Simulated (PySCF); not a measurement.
C2H9InS, neutral, multiplicity 1. Atoms are numbered in the order given.

```xyz
13

In    -0.0835    -0.4026    -0.4623
H     -1.2104    -1.6946    -0.1276
C      2.0393    -0.7265    -0.0746
H      2.1997    -1.3307     0.8314
H      2.5748     0.2294     0.0355
H      2.4970    -1.2675    -0.9183
C     -0.6973     1.3125    -1.6518
H     -1.7130     1.6379    -1.3819
H     -0.7032     1.0449    -2.7203
H     -0.0053     2.1580    -1.5206
S     -0.5153     0.8791     2.1165
H     -0.0241    -0.1586     2.8279
H      0.6712     1.5248     2.1219
```

The structure is a stationary point at PBE0-D3(BJ)/def2-SVP. The structure was generated by enumeration; whether it is a known compound was not checked. The def2 effective core potentials stand for the cores of In; spin–orbit coupling is left out.

All values below come from IEF-PCM-M06-2X/def2-SVP (PySCF).

The values are the electrostatic part of the solvation free energy, E(continuum) − E(gas) at the gas-phase geometry, in a cavity of scaled van der Waals radii (PySCF's table); cavitation and dispersion terms are not included. A continuum can't describe solvent molecules that bind to the metal. In vacuum the orbital gap is 8.47 eV. The dipole moment in vacuum is 2.82 D.

Q: Estimate the values in water (ε = 78.36), methanol (ε = 32.61), chlorobenzene (ε = 5.70). (The exact figures need the calculation; the answer reports its results.)

A: 
| solvent | ε | ΔG(elec) (kcal/mol) | dipole (D) | gap (eV) |
|---|---|---|---|---|
| water | 78.36 | -6.5 | 3.60 | 8.70 |
| methanol | 32.61 | -6.3 | 3.57 | 8.70 |
| chlorobenzene | 5.70 | -4.9 | 3.39 | 8.67 |
